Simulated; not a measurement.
Reactions of `[SiH3][N]([SiH3])[InH2]`.

Isolated molecules relaxed with PBE0-D4/def2-TZVP; ΔE leaves out vibrations. CBS: MP2 limit from def2 TZ/QZ plus the TZ coupled-cluster correction, frozen cores. This one scheme is used for every species. Functionals use def2-TZVPP. Elements past krypton have def2 core potentials. For In outer-core shells are correlated without core-valence functions, which leaves a few kJ/mol of doubt a bond. Each species was taken in one conformer, which may not be the lowest. Close contacts that the SMILES don't draw, and that count in the energies: S···B 2.08 Å in `B[SiH](F)S`; S···B 2.09 Å in `B[SiH](F)[S][InH2]`.

```csv
reaction,ωB97X-V (kJ/mol),MP2/CBS(def2) (kJ/mol),ωB97M-V (kJ/mol)
`[SiH3][N]([SiH3])[InH2]` + `C=C[SiH3]` → `C=[C]([SiH3])[InH2]` + `[SiH3]N[SiH3]`,48,54,48
`[SiH3][N]([SiH3])[InH2]` + NH₃ → `[NH2][InH2]` + `[SiH3]N[SiH3]`,17,30,19
`[SiH3][N]([SiH3])[InH2]` + `B[SiH2]C` → `B[SiH2][CH2][InH2]` + `[SiH3]N[SiH3]`,49,52,47
`[SiH3][N]([SiH3])[InH2]` + `B[SiH](F)S` → `B[SiH](F)[S][InH2]` + `[SiH3]N[SiH3]`,-91,-102,-92
`[SiH3][N]([SiH3])[InH2]` + ethylmethylamine → `CC[N](C)[InH2]` + `[SiH3]N[SiH3]`,24,22,24
```

(1) Give the CCSD(T)/CBS values in the same order. (Estimate.)

Largest T1 diagnostic: 0.016, for `CC[N](C)[InH2]`.

Results:

(1) Computed: 55, 28, 51, -97, 23 kJ/mol.

Wall times of runs on species here (4 to 15 atoms): PBE0-D4/def2-TZVPP single point (12 runs), 0.46 to 4.8 s each; PBE0-D4/def2-TZVP vibrational analysis (11 runs), 7.5 s to 3.6 min each. They ran on 2 to 8 threads of various AMD EPYC, Arm Neoverse and Intel Xeon processors (where recorded). Some hosts were shared, and the program was a development build.
